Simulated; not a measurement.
An input meant for diborane mono OMe (CH₈B₂O) (charge 0, singlet).

```yaml
crystal:
  periodic: [false, false, false]
  atoms:
    - {symbol: B, position_ang: [2.106212, 0.519783, 0.883712]}
    - {symbol: O, position_ang: [1.260548, 2.343557, -1.332480]}
    - {symbol: C, position_ang: [-1.456315, 2.039941, -2.807576]}
    - {symbol: H, position_ang: [4.461631, 0.937477, 2.022849]}
    - {symbol: H, position_ang: [-0.016307, 0.194251, 3.101186]}
    - {symbol: B, position_ang: [-0.098250, -2.506464, 2.230795]}
    - {symbol: H, position_ang: [-2.470168, -3.018587, 1.169875]}
    - {symbol: H, position_ang: [0.906349, -3.955498, 4.204271]}
    - {symbol: H, position_ang: [1.866930, -2.476660, 0.182495]}
    - {symbol: H, position_ang: [-1.646316, -0.134063, -3.874166]}
    - {symbol: H, position_ang: [-3.325795, 2.297772, -1.278121]}
    - {symbol: H, position_ang: [-1.588520, 3.758469, -4.502841]}
basis:
  gaussian: {orbitals: aug-cc-pVDZ}
magnetization: {spin_polarized: true, initial_magnetization: 0}
hamiltonian: {xc: {name: CAM-B3LYP}, dispersion: d3bj}
output: {forces: true}
```

```sh
$ dft run in.yaml --threads 4 --pin off --events-out ev --progress --plain --max-ram 3916MiB
```

Output, abridged:

```
Functional definition: CAM-B3LYP
1327 factors; their error is unknown
794 factors; integrals over basis functions are off by at most 2.6e-5 eV
mean field evaluation 1: about -4487.4428 eV, gradient 6.1e1 eV
mean field evaluation 2: about -4132.6859 eV, gradient 7.6e1 eV
mean field evaluation 4: about -4250.6308 eV, gradient 1.5e2 eV
mean field evaluation 8: about -4513.7853 eV, gradient 1.0e0 eV
mean field evaluation 16: about -4519.4180 eV, gradient 5.1e0 eV
mean field evaluation 32: about -4523.1900 eV, gradient 1.7e-2 eV
mean field evaluation 64: about -4522.4636 eV, gradient 5.4e0 eV
mean field evaluation 96: about -4523.1732 eV, gradient 7.4e-6 eV
mean field evaluation 128: about -4523.1971 eV, gradient 9.3e-2 eV
mean field evaluation 160: about -4522.0518 eV, gradient 4.0e-4 eV
mean field -4523.22449559 eV, -166.2254342613 hartree, gradient 4.3e-7 eV, S^2 5.894644; 9 other end points of the search recorded, 0 dependent functions left out
reference -4523.22480621 eV, -166.2254456763 hartree; 16, 16 occupied and 148, 148 virtual orbitals, 1327 factors
Total energy: -4523.36262919 eV, -166.2305105774 hartree
Atom 0 at     2.106212     0.519783     0.883712 Å, force     0.389600     0.472499    -0.164651 eV/Å
Atom 1 at     1.260548     2.343557    -1.332480 Å, force    -0.019761    -0.454402     0.387460 eV/Å
Atom 2 at    -1.456315     2.039941    -2.807576 Å, force    -0.398202     0.251313    -0.114468 eV/Å
Atom 3 at     4.461631     0.937477     2.022849 Å, force    -0.590768    -0.155999    -0.245975 eV/Å
Atom 4 at    -0.016307     0.194251     3.101186 Å, force     0.027606    -0.095254    -0.064887 eV/Å
Atom 5 at    -0.098250    -2.506464     2.230795 Å, force    -0.123776    -0.112055    -0.585060 eV/Å
Atom 6 at    -2.470168    -3.018587     1.169875 Å, force     0.560880     0.124549     0.341563 eV/Å
Atom 7 at     0.906349    -3.955498     4.204271 Å, force    -0.099896     0.136497    -0.160109 eV/Å
Atom 8 at     1.866930    -2.476660     0.182495 Å, force    -0.298021     0.068574     0.400552 eV/Å
Atom 9 at    -1.646316    -0.134063    -3.874166 Å, force     0.013358     0.365132     0.164386 eV/Å
Atom 10 at    -3.325795     2.297772    -1.278121 Å, force     0.513284    -0.086147    -0.442658 eV/Å
Atom 11 at    -1.588520     3.758469    -4.502841 Å, force     0.025698    -0.514706     0.483846 eV/Å
Dipole moment:    -0.043396    -0.495942     0.422808 e Å
```

**Question.** What is wrong with this run?

**Answer.** The geometry is stretched to more than twice its size. The calculation finished and met its thresholds. The result belongs to that input, not to the species as meant. The unrestricted singlet has broken spin symmetry (⟨S²⟩ up to 5.89).

Time and hardware: a run of the calculation behind this (12 atoms in its input) took 46 s on 4 threads of Intel Xeon Platinum 8559C. The host was shared, so the time is rough. The program was a development build.
